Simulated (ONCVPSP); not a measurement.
# LDA (Perdew-Wang 92) ONCV dataset for tantalum (Ta), scalar-relativistic all-electron reference.

```
Element                 : tantalum
Generator               : ONCVPSP 4.0.1
Type                    : optimised norm-conserving Vanderbilt (ONCV)
Functional              : LDA (Perdew-Wang 92)
Relativity              : scalar-relativistic
Frozen core             : [Kr] 4d10
Valence charge          : 27
Reference configuration : 4f14 5s2 5p6 5d3 6s1 (charge +1)
Partial waves           : 5s+6s: rc 1.80 bohr, ncon 4, nbas 8, qcut 7.4 1/bohr, 2 projectors; 5p: rc 1.55 bohr, ncon 5, nbas 9, qcut 10.4 1/bohr, 1 projector; 5d: rc 2.65 bohr, ncon 3, nbas 7, qcut 5 1/bohr, 2 projectors, debl 2.7 Ha; 4f: rc 1.05 bohr, ncon 4, nbas 9, qcut 14.7 1/bohr, 2 projectors, debl 3.2 Ha
Local potential         : polynomial inside 1.00 bohr (lpopt 5, dvloc0 1 Ha)
Core correction         : Teter function, fcfact 4, rcfact 1.7
```

Results:

```
Cutoffs needed             : 105 Ha and 284 Ha (the cutoffs (Ha) at which the residual kinetic energy of the hardest occupied pseudo-wave falls to 1 and 0.1 mHa per electron)
Ghost test                 : no bound ghost flagged; GHOST(+) flagged for d at 205.8 eV
Configuration tests        : 3 of 4 tests not solved or not reliable
rms error of d²Exc/dni dnj : 4.71 mHa without and 1.88 mHa with the model core
```

Generation and tests took about 4.2 s on one core of a shared server CPU.
